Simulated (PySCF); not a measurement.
Planning an excited-state job on `Cn1cccc1O[SiH3]`.

Method: TDDFT wB97X-D/def2-SVPD, vertical, gas phase, core orbitals frozen in the response (PySCF 2.14.0, density-fitted response routines). Geometry: GFN2-xTB. Work: 8 singlets by full TDDFT, 3 Tamm–Dancoff triplets, polarisability, density fitting. The command runs a driver script over a list of jobs; the input below is this job's line of settings and its coordinates in Å.

Command:
```bash
OMP_NUM_THREADS=1 python probes_run.py task.json out
```

Input:
```
{"job": {"kind": "uv", "xc": "wB97X-D", "basis": "def2-SVPD", "nstates": 8, "ntriplets": 3}, "charge": 0, "multiplicity": 1}
C     -1.462896    -1.522213    -0.664128
N     -1.070343    -0.185457    -0.317436
C     -1.876352     0.916145    -0.285552
C     -1.137374     1.987413     0.128090
C      0.175151     1.526995     0.365269
C      0.176348     0.187057     0.084628
O      1.147041    -0.741332     0.137303
Si     2.719019    -0.618434     0.534635
H     -0.611103    -2.045127    -1.098799
H     -1.796006    -2.074740     0.219673
H     -2.276222    -1.489613    -1.388227
H     -2.908566     0.847732    -0.565465
H     -1.486666     2.993133     0.250857
H      1.017795     2.098353     0.698776
H      2.877780    -0.133047     1.905966
H      3.084694    -2.016766     0.365500
H      3.420701     0.281932    -0.380999
```

Hardware: one thread, Arm Neoverse N1 (aarch64), shared host with 64 logical CPUs at a one-minute load of 54. PySCF's memory limit was set to 1040 MB.

The basis has 239 functions.

**Question.** Which is nearest to the wall time?
A. 91 s
B. 11 s
C. 1.5 s

**Answer.** A. The run took 91 s. The SCF took 13 cycles.

**Question.** How much memory does it need at the peak?

**Answer.** About 1.1 GiB. Peak memory is the resident size of the whole Python process, interpreter and libraries included.

**Question.** At this speed, how long would 100 such jobs take on 16 cores, one job a core?

**Answer.** 100/16 gives 7 rounds of 91 s, about 11 min of wall time and 2.5 core-hours, if the jobs don't slow each other.

Times come from a shared host and carry two figures at best.

The run converged: HOMO -7.39 eV, LUMO 1.82 eV; lowest singlet 5.39 eV; lowest triplet 4.42 eV (Tamm–Dancoff); mean polarisability 93.1 au.
